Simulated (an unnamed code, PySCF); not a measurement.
B3LYP/6-311+G** against CCSD(T) for C3H2. Each level is taken at its own relaxed geometries (PySCF for B3LYP/6-311+G**; the unnamed code for the rest; where no basis is named, def2-TZVP; correlated levels with the program's default frozen cores; DFT functionals carry a dispersion term only where D3 is named; B3LYP without a tag has the VWN-RPA local term).

The structure compared is the lowest at CCSD(T) among those that both levels reach and that pass the checks made (modes over 15 cm⁻¹, clear bonding, no singlet with degenerate open orbitals and, where defined, T1 under 0.022 for singlets or 0.03 for open shells and <S²> within 0.1 of the pure value). Its geometry at CCSD(T):

```xyz
5

C      1.9488     0.4829    -0.4723
C      0.7259     0.1798    -0.1758
C     -0.5349    -0.1326     0.1297
H     -1.0323    -0.9878    -0.3245
H     -1.1075     0.4576     0.8430
```
Charge 0, spin multiplicity 1.

```tsv
quantity	B3LYP/6-311+G**	B3LYP/6-31G*	r2SCANh	CAM-B3LYP	CCSD(T)
mean C–C bond of the singlet (Å)	(withheld)	1.309	1.299	1.294	1.314
mean C–H bond of the singlet (Å)	(withheld)	1.091	1.087	1.086	1.089
highest mode of the singlet (cm⁻¹)	(withheld)	3193	3200	3212	3197
harmonic zero-point energy of the singlet (kcal/mol)	(withheld)	19.63	19.47	19.72	19.24
```

**Question.** Estimate the withheld B3LYP/6-311+G** values from the levels shown.

**Answer.** 
- mean C–C bond of the singlet (Å), B3LYP/6-311+G**: 1.304
- mean C–H bond of the singlet (Å), B3LYP/6-311+G**: 1.089
- highest mode of the singlet (cm⁻¹), B3LYP/6-311+G**: 3172
- harmonic zero-point energy of the singlet (kcal/mol), B3LYP/6-311+G**: 19.42

B3LYP/6-311+G** − CCSD(T): mean C–C bond of the singlet (Å) -0.011; mean C–H bond of the singlet (Å) 0.000; highest mode of the singlet (cm⁻¹) -25; harmonic zero-point energy of the singlet (kcal/mol) +0.17.

Singlets are restricted at B3LYP/6-311+G**, CCSD(T). Singlets are unrestricted at B3LYP/6-31G*, r2SCANh, CAM-B3LYP. CCSD(T) started from a stationary point reached with r2SCANh/def2-TZVP. Only some starts were tried; other isomers or loose complexes may lie lower. Multiplicity 3 is left out (<S²> = 2.450 for the reference determinant at CCSD(T)). Modes are matched by rank, not by symmetry. 

CCSD(T) is a level with limits of its own, so these are differences from it and not errors. Differences are taken before rounding.
CCSD(T): The log notes that the restricted HF determinant, a minimum among restricted ones, is lowered by spin polarisation, as is common in HF with low-lying triplets, stretched bonds or diradicals.
Bonds are judged by distance (1.2 times the sum of covalent radii, 1.32 for bridging hydrogen, 1.5 where pieces are held stiffly; atoms across a flat four-ring of two O, N, S or halogen bridges, and doubly bridged s-block atoms, are not joined).
